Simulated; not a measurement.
Basis-set extrapolation for CH₃BN₂O, SMILES `NB1N=C1O` (PBE0-D4/def2-TZVP geometry, frozen core). Multiplicity 1, RHF reference.

```tsv
	def2-TZVPP	def2-QZVPP
HF	-248.183956	-248.195300
MP2 correlation	-0.878235	-0.942160
CCSD(T) correlation	-0.931407	not run
```

Energies in hartree. Use E(X) = E(∞) + A·exp(−7.88·√X) for Hartree–Fock and E(X) = E(∞) + B·X^(−2.97) for correlation, with X = 3 and 4, and add CCSD(T) minus MP2 of the smaller set to the MP2 limit.

Task: What is the CCSD(T) energy at the basis-set limit?

Result: HF limit: -248.195300 + (-0.011344) × 0.13774 = -248.19686. MP2 limit: -0.942160 + (-0.063925) × 0.74074 = -0.98951. Higher-order term: -0.931407 − (-0.878235) = -0.05317. Total: -249.23954 hartree, 3.38 eV below CCSD(T)/def2-TZVPP.

Wall times of runs on this molecule (8 atoms): PBE0-D4/def2-TZVPP single point, 2.7 s; PBE0-D4/def2-TZVP vibrational analysis, 1.9 min. They ran on 2 threads of Arm Neoverse V1. The hosts were shared, and the program was a development build.
